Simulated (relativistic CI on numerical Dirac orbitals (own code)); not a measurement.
# Energy levels of Nd²⁺

Method of calculation: Dirac-Coulomb-Breit CI, separate exchange-only KLI orbitals for each configuration, model QED (radiative potential, 1s self-energy scaled to tabulated hydrogen-like ionisation energies), valence Slater integrals scaled by 0.7 (own radial code, finite nucleus).

CI space (outside the closed core [Xe]): 4f4.

The lowest level is 4f4 5I_4, with 97 % of that term; Hund's rules for 4f4 give 5I with J = 4, in agreement.

```tsv
No.	Configuration	Term	J	E (eV)	%	Lifetime (s)	jj configuration (%)
1	4f4	5I	4	0.0000	97		4f5/2^3 4f7/2 (40)
2	4f4	5I	5	0.1390	98	1.17e+01	4f5/2^3 4f7/2 (63)
3	4f4	5I	6	0.2899	99	7.27e+00	4f5/2^2 4f7/2^2 (72)
4	4f4	5I	7	0.4480	98	7.27e+00	4f5/2 4f7/2^3 (47)
5	4f4	5I	8	0.6098	95	1.14e+01	4f5/2 4f7/2^3 (45)
6	4f4	5F	1	1.2052	94		4f5/2^3 4f7/2 (71)
7	4f4	5F	2	1.2460	92	4.64e+02	4f5/2^2 4f7/2^2 (52)
8	4f4	5F	3	1.3279	94	5.22e+01	4f5/2^3 4f7/2 (51)
9	4f4	5S	2	1.3956	92	2.76e+02	4f5/2^2 4f7/2^2 (48)
10	4f4	5F	4	1.4086	83	6.52e+00	4f5/2^2 4f7/2^2 (42)
11	4f4	3K	6	1.4263	98	1.15e+00	4f5/2^2 4f7/2^2 (49)
12	4f4	5F	5	1.5376	88	1.20e+01	4f5/2^2 4f7/2^2 (46)
13	4f4	3K	7	1.5456	81	7.71e-01	4f5/2^3 4f7/2 (50)
14	4f4	3H	4	1.6240	56	4.95e-01	4f5/2^4 (43)
15	4f4	3K	8	1.6864	68	6.98e-01	4f5/2^3 4f7/2 (48)
16	4f4	5G	3	1.7479	54	5.75e+00	4f5/2^3 4f7/2 (86)
17	4f4	5G	2	1.7483	91	1.28e+01	4f5/2^3 4f7/2 (42)
18	4f4	3H	5	1.8493	63	5.88e-01	4f5/2^2 4f7/2^2 (39)
19	4f4	5G	4	1.9417	71	1.07e+00	4f5/2^2 4f7/2^2 (71)
20	4f4	3G	3	1.9927	55	2.10e+00	4f5/2^2 4f7/2^2 (69)
21	4f4	3L	7	2.0241	83	1.09e+00	4f5/2^2 4f7/2^2 (49)
22	4f4	3D	2	2.0590	59	8.89e-01	4f5/2^2 4f7/2^2 (37)
23	4f4	5G	5	2.1092	75		4f5/2 4f7/2^3 (48)
24	4f4	3H	6	2.1240	70		4f5/2 4f7/2^3 (56)
25	4f4	3L	8	2.1281	64		4f5/2^2 4f7/2^2 (62)
26	4f4	3D	1	2.1556	49		4f5/2^2 4f7/2^2 (65)
27	4f4	3M	8	2.2136	46		4f5/2^2 4f7/2^2 (66)
28	4f4	3L	9	2.2165	76		4f5/2^2 4f7/2^2 (73)
29	4f4	3G	4	2.2424	57		4f5/2 4f7/2^3 (76)
30	4f4	5G	6	2.2783	71		4f5/2 4f7/2^3 (45)
31	4f4	3P	0	2.3054	100		4f5/2^2 4f7/2^2 (89)
32	4f4	3D	3	2.3064	86		4f5/2^2 4f7/2^2 (61)
33	4f4	1D	2	2.3531	42		4f5/2^3 4f7/2 (48)
34	4f4	3G	5	2.4624	69		4f7/2^4 (49)
35	4f4	3F	4	2.4639	71		4f5/2^2 4f7/2^2 (72)
36	4f4	3P	1	2.5078	53		4f5/2 4f7/2^3 (86)
37	4f4	3M	9	2.5569	76		4f5/2 4f7/2^3 (73)
38	4f4	3I	5	2.5694	89		4f5/2^2 4f7/2^2 (41)
39	4f4	3F	2	2.6108	51		4f5/2 4f7/2^3 (60)
40	4f4	3M	10	2.6142	98		4f5/2 4f7/2^3 (60)
41	4f4	1L	8	2.6609	51		4f5/2 4f7/2^3 (50)
42	4f4	3F	3	2.6640	86		4f5/2 4f7/2^3 (68)
43	4f4	3I	6	2.6715	93		4f5/2^2 4f7/2^2 (52)
44	4f4	3I	7	2.7136	94		4f5/2^2 4f7/2^2 (49)
45	4f4	3F	2	2.7398	83		4f5/2^2 4f7/2^2 (60)
```

Energies count from the lowest computed level; lifetimes are radiative, by E1, M1, E2, M2 decay to levels of this space only; some are left blank where a channel outside the calculation adds to the decay or the decay crosses a small, uncertain gap. Filled j subshells are mostly left out of the jj labels.

The mean weight of the leading LS term, summed over parents, in these 45 levels is 77 %, and that of the leading jj configuration (from the same eigenvectors) 57 %, so LS coupling describes them better.

One configuration and one scale for all Slater integrals: terms of lower spin can come out thousands of cm⁻¹ low, and their order can be wrong. 14 of the 33 excited levels that our extract of the measured tables holds in this range could be paired (the sources list more); they are missed by 1121 cm⁻¹ on average and 2857 at most, and levels without a partner can miss by more. Some levels of the ground configuration have no partner and can miss by 10 % or more.

Landé's interval rule says that E(J) − E(J−1) = AJ with one A. For the ground term the intervals give A = 224.2, 202.9, 182.1, 163.2 cm⁻¹ for J = 5, 6, 7, 8; the multiplet is regular.

LS names give the leading component of a level, which can be under half, so a name can repeat, a term be missing and a line seem to break the LS rules.

Timing: the run behind this took 0.25 s (wall time) on one thread (processor not recorded).
